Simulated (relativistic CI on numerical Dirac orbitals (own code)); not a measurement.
**Line list: Forbidden lines, Fr IX**

These numbers are calculated, not measured: Dirac-Coulomb-Breit CI, orbitals from a KLI potential per configuration, QED by a radiative potential, unscaled Slater integrals (own radial code, finite nucleus).

Configurations in the expansion (outside the closed core [Xe] 4f14): 5d10 6s, 5d10 6p, 5d10 6d, 5d9 6s2, 5d10 5f, 5d10 6f, 5d9 6s 5f, 5d10 6g, 5d10 7s, 5d9 6s 6p, 5d10 7p, 5d9 6s 5g, 5d10 7d, 5d10 5g, 5d10 8s, 5d10 8p, 5d9 6s 6d, 5d10 8d, 5d9 6s 7s, 5d9 6s 7p. Double excitations out of closed p, d and f shells are left out; levels of such configurations are missing from the list, as are those of other unlisted configurations, and high levels can miss mixing partners.

```tsv
λ vac (nm)	Lower	Upper	Type	A (s⁻¹)	E lower (cm⁻¹)	E upper (cm⁻¹)
27.389	5d10 5f 2F°_7/2 [5]	5d9 6s 5f 2G°_9/2 [77]	E2	2.41e+05	305751	670857
27.595	5d10 5f 2F°_5/2 [4]	5d9 6s 5f 2H°_9/2 [75]	E2	3.88e+04	303575	665957
27.762	5d10 5f 2F°_7/2 [5]	5d9 6s 5f 2H°_9/2 [75]	E2	4.34e+03	305751	665957
27.770	5d10 5f 2F°_5/2 [4]	5d9 6s 5f 4G°_7/2 [74]	E2	3.81e+04	303575	663680
27.938	5d10 5f 2F°_7/2 [5]	5d9 6s 5f 4G°_7/2 [74]	E2	3.27e+04	305751	663680
28.295	5d10 5f 2F°_7/2 [5]	5d9 6s 5f 2H°_11/2 [70]	E2	1.51e+05	305751	659164
28.526	5d10 5f 2F°_5/2 [4]	5d9 6s 5f 4H°_9/2 [68]	E2	1.04e+05	303575	654133
28.841	5d10 5f 2F°_5/2 [4]	5d9 6s 5f 4H°_7/2 [67]	E2	5.62e+04	303575	650307
29.089	5d10 5f 2F°_7/2 [5]	5d9 6s 5f 2D°_5/2 [66]	E2	1.03e+05	305751	649521
29.915	5d10 5f 2F°_5/2 [4]	5d9 6s 5f 2G°_9/2 [63]	E2	1.14e+04	303575	637850
30.111	5d10 5f 2F°_7/2 [5]	5d9 6s 5f 2G°_9/2 [63]	E2	5.07e+04	305751	637850
31.086	5d10 5f 2F°_5/2 [4]	5d9 6s 5f 2G°_9/2 [57]	E2	2.82e+04	303575	625265
31.298	5d10 5f 2F°_7/2 [5]	5d9 6s 5f 2G°_9/2 [57]	E2	4.63e+04	305751	625265
31.303	5d10 5f 2F°_5/2 [4]	5d9 6s 5f 4H°_7/2 [54]	E2	5.89e+04	303575	623034
31.333	5d10 5f 2F°_7/2 [5]	5d9 6s 5f 4G°_11/2 [56]	E2	3.47e+04	305751	624901
31.455	5d10 5f 2F°_7/2 [5]	5d9 6s 5f 2H°_11/2 [55]	E2	4.58e+04	305751	623669
31.727	5d10 5f 2F°_5/2 [4]	5d9 6s 5f 4F°_9/2 [53]	E2	7.71e+03	303575	618764
32.322	5d10 5f 2F°_5/2 [4]	5d9 6s 5f 4H°_9/2 [48]	E2	5.10e+04	303575	612957
32.977	5d10 5f 2F°_7/2 [5]	5d9 6s 5f 4H°_11/2 [44]	E2	1.83e+04	305751	608989
53.053	5d9 6s 6p 4P°_5/2 [10]	5d9 6s 5f 4F°_7/2 [49]	E2	1.19e+04	427242	615733
53.846	5d9 6s 6p 4P°_5/2 [10]	5d9 6s 5f 4H°_9/2 [48]	E2	8.95e+03	427242	612957
54.073	5d9 6s 6p 4F°_7/2 [12]	5d9 6s 5f 2G°_9/2 [57]	E2	7.79e+03	440330	625265
54.177	5d9 6s 6p 2F°_5/2 [13]	5d9 6s 5f 2G°_9/2 [57]	E2	5.75e+03	440684	625265
56.422	5d10 6p 2P°_1/2 [2]	5d10 5f 2F°_5/2 [4]	E2	2.80e+04	126338	303575
57.928	5d9 6s 6p 4F°_7/2 [12]	5d9 6s 5f 4H°_9/2 [48]	E2	6.41e+03	440330	612957
58.048	5d9 6s 6p 2F°_5/2 [13]	5d9 6s 5f 4H°_9/2 [48]	E2	1.43e+04	440684	612957
58.692	5d9 6s 6p 2F°_5/2 [16]	5d9 6s 5f 4H°_9/2 [68]	E2	1.60e+04	483752	654133
59.291	5d9 6s 6p 4F°_7/2 [12]	5d9 6s 5f 4H°_11/2 [44]	E2	1.77e+04	440330	608989
84.754	5d10 6p 2P°_3/2 [3]	5d10 5f 2F°_7/2 [5]	E2	5.29e+03	187762	305751
86.215	5d9 6s 6p 4F°_9/2 [19]	5d9 6s 5f 4H°_13/2 [43]	E2	4.50e+03	490032	606021
```

Terms are leading LS components. Brackets give the number of a level in order of energy, since labels repeat. The list gives strong lines, with weight on those to low levels, among the lowest 176 of 192 levels, so that lines to higher ones, which can be the strongest, are missing. Levels whose partners in the same complex of configurations lie outside the list can be far off, and so can their lines. Rates are taken at the computed energies, electric ones in the length gauge.

At this charge configurations can still be misplaced by up to about 7 % of their energy. Levels and lines within the n = 5 or 6 shells can be off by up to 10 % or somewhat more, and those that change n by about 2 %, since core polarisation is missing. Levels that differ in their count of f electrons can be misplaced by several ten thousand cm⁻¹, since the correlation energy of f electrons is missing or only estimated; rates across such gaps can be off by orders of magnitude.

LS names give the leading component of a level, which can be under half, so a name can repeat, a term be missing and a line seem to break the LS rules.

The run behind this took 1.5 s (wall time) on one thread of AMD EPYC 9R45 (Zen 5). The host was shared with other jobs.
